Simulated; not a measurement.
Molecule: dimethoxyborinic acid, C2H7BO3 (charge 0, singlet). SMILES: O(B(OC)O)C

Atoms: C1, O2, B3, O4, O5, C6, H7, H8, H9, H10, H11, H12, H13. Bonds: C1-O2, C1-H7, C1-H8, C1-H9, O2-B3, B3-O4, B3-O5, O4-H10, O5-C6, C6-H11, C6-H12, C6-H13.

Optimised bond lengths (Å) and angles (degrees) at several levels: HF/def2-TZVP with the program; PBE/def2-TZVP with the program; B3LYP-D3(BJ)/def2-TZVP with the program; PBE0/def2-TZVP with the program; wB97X-V/def2-TZVP with the program.

```json
[
 {"coordinate": "C1-O2", "HF/def2-TZVP": "1.403", "PBE/def2-TZVP": "1.430", "B3LYP-D3(BJ)/def2-TZVP": "1.424", "PBE0/def2-TZVP": "1.413", "wB97X-V/def2-TZVP": "1.422"},
 {"coordinate": "C1-H7", "HF/def2-TZVP": "1.081", "PBE/def2-TZVP": "1.098", "B3LYP-D3(BJ)/def2-TZVP": "1.089", "PBE0/def2-TZVP": "1.090", "wB97X-V/def2-TZVP": "1.091"},
 {"coordinate": "C1-H8", "HF/def2-TZVP": "1.083", "PBE/def2-TZVP": "1.101", "B3LYP-D3(BJ)/def2-TZVP": "1.092", "PBE0/def2-TZVP": "1.093", "wB97X-V/def2-TZVP": "1.094"},
 {"coordinate": "O2-B3", "HF/def2-TZVP": "1.350", "PBE/def2-TZVP": "1.373", "B3LYP-D3(BJ)/def2-TZVP": "1.363", "PBE0/def2-TZVP": "1.360", "wB97X-V/def2-TZVP": "1.365"},
 {"coordinate": "B3-O4", "HF/def2-TZVP": "1.359", "PBE/def2-TZVP": "1.381", "B3LYP-D3(BJ)/def2-TZVP": "1.372", "PBE0/def2-TZVP": "1.368", "wB97X-V/def2-TZVP": "1.374"},
 {"coordinate": "B3-O5", "HF/def2-TZVP": "1.353", "PBE/def2-TZVP": "1.377", "B3LYP-D3(BJ)/def2-TZVP": "1.366", "PBE0/def2-TZVP": "1.364", "wB97X-V/def2-TZVP": "1.369"},
 {"coordinate": "O4-H10", "HF/def2-TZVP": "0.941", "PBE/def2-TZVP": "0.971", "B3LYP-D3(BJ)/def2-TZVP": "0.962", "PBE0/def2-TZVP": "0.960", "wB97X-V/def2-TZVP": "0.961"},
 {"coordinate": "O5-C6", "HF/def2-TZVP": "1.402", "PBE/def2-TZVP": "1.429", "B3LYP-D3(BJ)/def2-TZVP": "1.423", "PBE0/def2-TZVP": "1.412", "wB97X-V/def2-TZVP": "1.421"},
 {"coordinate": "O2-C1-H7", "HF/def2-TZVP": "107.6", "PBE/def2-TZVP": "107.3", "B3LYP-D3(BJ)/def2-TZVP": "107.4", "PBE0/def2-TZVP": "107.6", "wB97X-V/def2-TZVP": "107.4"},
 {"coordinate": "O2-C1-H8", "HF/def2-TZVP": "111.1", "PBE/def2-TZVP": "111.2", "B3LYP-D3(BJ)/def2-TZVP": "111.0", "PBE0/def2-TZVP": "111.2", "wB97X-V/def2-TZVP": "110.9"},
 {"coordinate": "H7-C1-H8", "HF/def2-TZVP": "109.1", "PBE/def2-TZVP": "109.3", "B3LYP-D3(BJ)/def2-TZVP": "109.4", "PBE0/def2-TZVP": "109.2", "wB97X-V/def2-TZVP": "109.4"},
 {"coordinate": "H8-C1-H9", "HF/def2-TZVP": "108.6", "PBE/def2-TZVP": "108.5", "B3LYP-D3(BJ)/def2-TZVP": "108.6", "PBE0/def2-TZVP": "108.4", "wB97X-V/def2-TZVP": "108.7"},
 {"coordinate": "C1-O2-B3", "HF/def2-TZVP": "122.4", "PBE/def2-TZVP": "119.9", "B3LYP-D3(BJ)/def2-TZVP": "120.7", "PBE0/def2-TZVP": "120.3", "wB97X-V/def2-TZVP": "119.8"}
]
```
